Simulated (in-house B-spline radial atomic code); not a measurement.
Successive ionisation energies of dubnium; each step leads to the configuration of the next row (after the last: [Rn] 5f6). NIST's values go from ground level to ground level; the uncertainty of those that are theory runs from under 0.1 % in few-electron ions to several per cent in heavy many-electron ones. Computed with a B-spline radial code for spherical atoms: non-relativistic Hartree-Fock, average of the configuration, point nuclei.

This level leaves out relativity, spin-orbit splitting included, which matters for heavy ions.

```json
{"ion": "Db", "configuration": "[Rn] 5f14 6d3 7s2", "ionisation energy (eV)": "8.60", "tabulated value (eV)": "6.8", "tabulated kind": "tabulated theory", "computed minus tabulated (eV)": "1.80", "highest orbital": "7s", "largest mean radius (bohr)": "4.2608"}
{"ion": "Db+", "configuration": "[Rn] 5f14 6d2 7s2", "ionisation energy (eV)": "?", "tabulated value (eV)": "?", "tabulated kind": "tabulated theory", "computed minus tabulated (eV)": "?", "highest orbital": "?", "largest mean radius (bohr)": "?"}
{"ion": "Db2+", "configuration": "[Rn] 5f14 6d2 7s1", "ionisation energy (eV)": "18.62", "tabulated value (eV)": "23.1", "tabulated kind": "tabulated theory", "computed minus tabulated (eV)": "-4.48", "highest orbital": "7s", "largest mean radius (bohr)": "3.4531"}
{"ion": "Db3+", "configuration": "[Rn] 5f14 6d2", "ionisation energy (eV)": "33.40", "tabulated value (eV)": "33", "tabulated kind": "tabulated theory", "computed minus tabulated (eV)": "0.40", "highest orbital": "6d", "largest mean radius (bohr)": "2.0028"}
{"ion": "Db4+", "configuration": "[Rn] 5f14 6d1", "ionisation energy (eV)": "44.95", "tabulated value (eV)": "43", "tabulated kind": "tabulated theory", "computed minus tabulated (eV)": "1.95", "highest orbital": "6d", "largest mean radius (bohr)": "1.9145"}
{"ion": "Db5+", "configuration": "[Rn] 5f14", "ionisation energy (eV)": "98.12", "tabulated value (eV)": "86", "tabulated kind": "tabulated theory", "computed minus tabulated (eV)": "12.12", "highest orbital": "6p", "largest mean radius (bohr)": "1.469"}
{"ion": "Db6+", "configuration": "[Rn] 5f13", "ionisation energy (eV)": "120.19", "tabulated value (eV)": "98.9", "tabulated kind": "tabulated theory", "computed minus tabulated (eV)": "21.29", "highest orbital": "6p", "largest mean radius (bohr)": "1.4267"}
{"ion": "Db7+", "configuration": "[Rn] 5f12", "ionisation energy (eV)": "?", "tabulated value (eV)": "?", "tabulated kind": "tabulated theory", "computed minus tabulated (eV)": "?", "highest orbital": "?", "largest mean radius (bohr)": "?"}
{"ion": "Db8+", "configuration": "[Rn] 5f11", "ionisation energy (eV)": "?", "tabulated value (eV)": "?", "tabulated kind": "tabulated theory", "computed minus tabulated (eV)": "?", "highest orbital": "?", "largest mean radius (bohr)": "?"}
{"ion": "Db9+", "configuration": "[Rn] 5f10", "ionisation energy (eV)": "191.52", "tabulated value (eV)": "172", "tabulated kind": "tabulated theory", "computed minus tabulated (eV)": "19.52", "highest orbital": "6p", "largest mean radius (bohr)": "1.323"}
{"ion": "Db10+", "configuration": "[Rn] 5f9", "ionisation energy (eV)": "216.85", "tabulated value (eV)": "196", "tabulated kind": "tabulated theory", "computed minus tabulated (eV)": "20.85", "highest orbital": "6p", "largest mean radius (bohr)": "1.2941"}
{"ion": "Db11+", "configuration": "[Rn] 5f8", "ionisation energy (eV)": "242.89", "tabulated value (eV)": "220.9", "tabulated kind": "tabulated theory", "computed minus tabulated (eV)": "21.99", "highest orbital": "6p", "largest mean radius (bohr)": "1.2674"}
{"ion": "Db12+", "configuration": "[Rn] 5f7", "ionisation energy (eV)": "269.62", "tabulated value (eV)": "254", "tabulated kind": "tabulated theory", "computed minus tabulated (eV)": "15.62", "highest orbital": "6p", "largest mean radius (bohr)": "1.2425"}
```

(1) Fill in the row of Db+.

(2) Fill in the row of Db7+.

(3) Fill in the row of Db8+.

(4) Where is the largest jump?

Results:

(1) ionisation energy (eV): 11.85; tabulated value (eV): 14; computed minus tabulated (eV): -2.15; highest orbital: 7s; largest mean radius (bohr): 3.6822.

(2) ionisation energy (eV): 143.15; tabulated value (eV): 126; computed minus tabulated (eV): 17.15; highest orbital: 6p; largest mean radius (bohr): 1.3888.

(3) ionisation energy (eV): 166.94; tabulated value (eV): 145.1; computed minus tabulated (eV): 21.84; highest orbital: 6p; largest mean radius (bohr): 1.3544.

(4) From Db4+ to Db5+, by a factor of 2.18 (44.95 to 98.123 eV); the highest orbital goes from 6d to 6p.

Time and hardware: 14 timed runs behind this took 0.09 to 0.16 s of wall time each (median 0.11 s), on one thread (processor not recorded).
